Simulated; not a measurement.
Results of a calculation; reference values are marked as such.
Correlation energies from several functionals, in hartree. Species: Ne3+ [He] 2s2 2p3; S9+ [He] 2s2 2p3; O5+ [He] 2s1; C4+ [He]. Level of theory: non-relativistic Kohn-Sham, PBE, spin-polarised, spherical densities, point nucleus (a radial shooting solver on a logarithmic mesh with Libxc functionals). Every spin shell is full or empty, so the densities are truly spherical. Functionals are evaluated on that one density, not self-consistently.

\begin{tabular}{lrrrr}
functional & Ne3+ & S9+ & O5+ & C4+ \\ \hline
PW92 & -0.51019 & -0.61040 & -0.22463 & -0.17277 \\
VWN5 & -0.51313 & -0.61359 & -0.22568 & -0.17369 \\
PZ & -0.50126 & -0.59918 & -0.22385 & -0.17217 \\
Wigner & -0.28115 & -0.29084 & -0.11471 & -0.10707 \\
PBE & -0.19919 & -0.21377 & -0.057420 & -0.046861 \\
PBEsol & -0.24118 & -0.26158 & -0.074570 & -0.060242 \\
LYP & -0.22702 & -0.25535 & -0.077087 & -0.050234 \\
PW91 & -0.22531 & -0.25182 & -0.071182 & -0.056918 \\
OP (B88) & -0.22966 & -0.26036 & -0.079921 & -0.071567 \\
TPSS & -0.20467 & -0.21944 & -0.055642 & -0.047842 \\
revTPSS & -0.21162 & -0.22514 & -0.058088 & -0.050113 \\
r2SCAN & -0.20269 & -0.22065 & -0.057070 & -0.042852 \\
B95 & -0.23409 & -0.28440 & -0.080819 & -0.063895 \\
\end{tabular}

Cost: 4 timed runs behind this needed 0.11 to 0.15 s of wall time each, on one thread (processor not recorded).
